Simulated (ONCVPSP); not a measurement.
**actinium (Ac), ONCV: configuration errors across variants**

```json
{
 "Element": "actinium",
 "Generator": "ONCVPSP 4.0.1",
 "Type": "optimised norm-conserving Vanderbilt (ONCV)",
 "Functional": "BLYP",
 "Relativity": "scalar-relativistic",
 "Frozen core": "[Xe] 4f14 5d10",
 "Valence charge": "11",
 "Reference configuration": "6s2 6p6 6d1 7s1 7p1",
 "Partial waves": "6s+7s: rc 2.60 bohr, ncon 4, nbas 8, qcut 3.9 1/bohr, 2 projectors; 6p+7p: rc 2.95 bohr, ncon 4, nbas 8, qcut 3.8 1/bohr, 2 projectors; 6d: rc 4.00 bohr, ncon 4, nbas 8, qcut 3.4 1/bohr, 2 projectors, debl 1.9 Ha; f scattering state at 0.02 Ha: rc 3.70 bohr, ncon 4, nbas 7, qcut 3.4 1/bohr, 3 projectors, debl 3.7 Ha",
 "Local potential": "polynomial inside 2.10 bohr (lpopt 5, dvloc0 4 Ha)",
 "Core correction": "Teter function, fcfact 3.75, rcfact 1.55"
}
```

In the f channel the program set the typed energies aside and used -0.035, 3.665, 7.365 Ha.

All-electron excitation energies from the reference (eV): (1) 6s2 6p6 6d1 7s2 7p0 -2.848; (2) 6s2 6p6 6d1 7s1 7p0 3.303; (3) 6s2 6p6 6d1 7s0 7p0 14.590; (4) 6s2 6p6 6d1 7s0 7p2 3.081.

Errors AE − PS in meV (a dash: test not solved or not reliable):

| change | (1) | (2) | (3) | (4) | bound ghosts | GHOST(+) flags above zero |
| --- | --- | --- | --- | --- | --- | --- |
| base | -1.6 | -1.7 | -11 | -2.9 | none | none |
| local potential polynomial inside 2.10 bohr (lpopt 5, dvloc0 -2.5 Ha) | -1.6 | -1.7 | -11 | -2.9 | none | s, p, d, f |
| local potential polynomial inside 2.10 bohr (lpopt 5, dvloc0 0.5 Ha) | -1.6 | -1.7 | -11 | -2.9 | none | s |
| local potential polynomial inside 2.10 bohr (lpopt 5, dvloc0 3 Ha) | -1.6 | -1.7 | -11 | -2.9 | none | none |
| local potential polynomial inside 2.10 bohr (lpopt 5, dvloc0 9 Ha) | -1.7 | -1.8 | -12 | -2.9 | none | none |

(1) Give the same row for: local potential polynomial inside 2.10 bohr (lpopt 5, dvloc0 6.5 Ha).

Results:

(1) -1.7, -1.8, -11, -2.9; bound ghosts: none; GHOST(+) flags above zero: f.

Cost: 6 timed runs behind this took 9 to 9.7 s of wall time each (median 9.1 s), on one thread (processor not recorded).
